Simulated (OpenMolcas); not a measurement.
# Pa4+: moving or changing the point charges

Pa4+ among 8 point charges of -2 e arranged as a cube (Oh), 2.25 Å from the ion.
```
   1.2990    1.2990    1.2990  -2.00
   1.2990    1.2990   -1.2990  -2.00
   1.2990   -1.2990    1.2990  -2.00
   1.2990   -1.2990   -1.2990  -2.00
  -1.2990    1.2990    1.2990  -2.00
  -1.2990    1.2990   -1.2990  -2.00
  -1.2990   -1.2990    1.2990  -2.00
  -1.2990   -1.2990   -1.2990  -2.00
```

```
Program             : OpenMolcas
Method              : CASSCF
Basis               : ANO-RCC-VDZP [8s7p5d3f1g]
Scalar Hamiltonian  : DKH2, point nucleus
Active space        : 1 electron in 7 orbitals (5f)
State averaging     : 2S+1 = 2 odd, 7 roots
Spin-orbit coupling : RASSI with atomic mean-field integrals over the reference wave functions
```

Runs around this geometry, states (labels of O, the rotations of Oh). Energies in cm-1 above the lowest state or level, χT in cm3 K/mol; under a threefold ground state the first gap can be a small split of the lowest multiplet, not the spin-orbit step.

```json
{"R (Å)": "2.25", "Ground state": "2T1", "First state of that spin": "2T2 1404", "First gap with spin-orbit (degeneracies)": "1958 (4, 2)", "Width of lowest J": "1958", "χT at 300 K": "0.510"}
{"R (Å)": "2.47", "Ground state": "2T1", "First state of that spin": "2T2 831.6", "First gap with spin-orbit (degeneracies)": "1307 (4, 2)", "Width of lowest J": "1307", "χT at 300 K": "0.575"}
{"R (Å)": "2.62", "Ground state": "2T1", "First state of that spin": "2T2 645.8", "First gap with spin-orbit (degeneracies)": "1017 (4, 2)", "Width of lowest J": "1017", "χT at 300 K": "0.608"}
```

Taking the width of the lowest J multiplet as R^-n, n = -ln(1017 / 1958) / ln(2.62 / 2.25) = 4.3 between the shortest and longest distance.

Point charges carry no covalency, so the field is a model and not that of real ligands. No measured value stands beside these numbers.

Cost: 3 timed runs behind this needed 2.1 to 2.8 s of wall time each, on one thread of Arm Neoverse V1 or Arm Neoverse V2 (where recorded). Launch command: `OMP_NUM_THREADS=1 MOLCAS_MEM=2252 MOLCAS_PROJECT=a pymolcas a.inp > a.log`. Some hosts were shared, so the times are rough.
